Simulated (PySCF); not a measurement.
# One molecule, many functionals

Compound: C₃H₁₁FSi₂.
Geometry (PBE0-D3(BJ)/def2-SVP, Å), atoms numbered from 1 in this order:
```
atom  x, y, z in Å
C1     1.2036   -1.3095   -0.5334
C2     0.3520   -1.0560    0.6902
F3    -0.6365   -2.0341    0.7349
C4    -0.3222    0.3118    0.7448
Si5   -1.8477    0.4297   -0.3840
Si6    0.8480    1.7726    0.4715
H7     2.0848   -0.6498   -0.5453
H8     1.5588   -2.3496   -0.5259
H9     0.6325   -1.1443   -1.4588
H10    0.9656   -1.1974    1.5981
H11   -0.7248    0.4565    1.7650
H12   -2.2335    1.8719   -0.4949
H13   -1.5388   -0.0706   -1.7567
H14   -3.0074   -0.3244    0.1718
H15    1.1678    1.9492   -0.9783
H16    0.1991    3.0179    0.9775
H17    2.1315    1.5557    1.2118
```

Linear-response calculations in the def2-SVPD basis (PySCF; singlets by full response, triplets Tamm–Dancoff, core orbitals frozen in the response; HF means time-dependent Hartree–Fock). 'Strongest' is the level of largest summed f among the singlets computed (10 roots, of which the last may lack a degenerate partner); it can jump between rows when another state enters that window. S1 is the lowest singlet of each run and needn't be the same state throughout; f(S1) is that of one state. The structure is a single PBE0-D3(BJ)/def2-SVP conformer in the gas phase; no vibrational or solvent corrections.

| functional | kind | S1 (eV) | f(S1) | strongest (eV) | T1 (eV) | HOMO (eV) | gap (eV) | ionisation energy, ΔSCF (eV) |
| --- | --- | --- | --- | --- | --- | --- | --- | --- |
| LDA | LDA | 6.80 | 0.001 | 7.65 | 6.61 | -7.46 | 6.70 | 10.40 |
| PBE | GGA | 6.95 | 0.001 | 7.72 | 6.73 | -7.40 | 6.87 | 10.01 |
| B3LYP | global hybrid, 20% exact exchange | 7.58 | 0.005 | 8.09 | 7.29 | -8.49 | 8.48 | 10.46 |
| PBE0 | global hybrid, 25% exact exchange | 7.74 | 0.010 | 8.28 | 7.37 | -8.69 | 8.91 | 10.47 |
| BHandHLYP | global hybrid, 50% exact exchange | 8.30 | 0.020 | 8.82 | 7.90 | -9.88 | 10.73 | 10.67 |
| CAM-B3LYP | range-separated hybrid | 8.05 | 0.013 | 8.59 | 7.68 | -10.04 | 11.03 | 10.69 |
| wB97X-D | range-separated hybrid | 8.17 | 0.025 | 8.73 | 7.83 | -10.53 | 12.40 | 10.64 |
| HF | Hartree–Fock | 9.24 | 0.059 | 9.70 | 8.54 | -11.73 | 14.08 | not settled |

Question: What does LC-wPBE (range-separated hybrid) give?

Answer: S1 (eV) 8.61, f(S1) 0.038, strongest (eV) 9.20, T1 (eV) 8.06, HOMO (eV) -11.36, gap (eV) 13.40, ionisation energy, ΔSCF (eV) 10.87. S1 runs from 6.80 eV (LDA) to 9.24 eV (HF), a spread of 2.45 eV, while the orbital gap spreads over 7.4 eV. Along PBE (0%), B3LYP (20%), PBE0 (25%), BHandHLYP (50%), HF (100%) S1 rises with the share of exact exchange. −ε(HOMO) comes closest to its own ΔSCF ionisation energy with wB97X-D (-0.11 eV) and misses most with LDA (-2.94 eV). 'Not settled' means that the ion's SCF failed to converge or may have ended in another state than the lowest.

Timing: 9 timed runs behind this (inputs of 17 atoms) took 47 s to 4.9 min of wall time each (median 2.9 min), on one thread (processor not recorded). For example: TDDFT HF/def2-SVPD, 47 s; TDDFT BHandHLYP/def2-SVPD, 2.8 min; TDDFT PBE/def2-SVPD, 2.8 min; TDDFT wB97X-D/def2-SVPD, 3.2 min; TDDFT CAM-B3LYP/def2-SVPD, 3.7 min; TDDFT B3LYP/def2-SVPD, 4.9 min. This isn't a like-for-like benchmark.
